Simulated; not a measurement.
Two isomers of CH4ClFOSi: A = `O[SiH](Cl)CF`, B = `CO[SiH](F)Cl`.

Gas-phase electronic energies from the program, PBE0-D4/def2-TZVP geometries. CCSD(T)/CBS adds triple-zeta CCSD(T) − MP2 to the extrapolated MP2 energy (def2 sets, frozen cores). Functionals use def2-TZVPP. One conformer a species, not always the lowest.

(1) Which isomer does CCSD(T)/CBS put lower? Give the gap. (Best estimate.)

(2) Give E(B) − E(A) in kJ/mol with CCSD/def2-TZVPP, PBE0-D4, HF/def2-TZVPP, CCSD(T)/def2-TZVPP, MP2/def2-TZVPP, ωB97M-V, PBE-D4. (Best estimate.)

Largest T1 diagnostic: 0.011.

Results:

(1) The calculation gave: B, by 172.4 kJ/mol.

(2) The program gave: CCSD/def2-TZVPP -173.8, PBE0-D4 -161.1, HF/def2-TZVPP -184.2, CCSD(T)/def2-TZVPP -172.0, MP2/def2-TZVPP -177.2, ωB97M-V -166.6, PBE-D4 -154.7. None reverses the order clearly.

In def2-TZVPP, CCSD(T) changes the Hartree–Fock value by +12.2 kJ/mol (the triples alone add +1.8 kJ/mol) and MP2 changes it by +7.0 kJ/mol. From PBE to PBE0 (25 % exact exchange), in def2-TZVPP and without D4, E(B) − E(A) moves by −6.4 kJ/mol.

Wall-clock times of runs on species here (9 atoms): PBE-D4/def2-TZVPP single point (2 runs), 1.1 to 2.2 s each; CCSD(T)/def2-TZVPP single point (2 runs), 27 s to 2.2 min each. They ran on 4 threads of Arm Neoverse V1 or Intel Xeon 6975P-C. The hosts were shared with other jobs. The program was a development build.
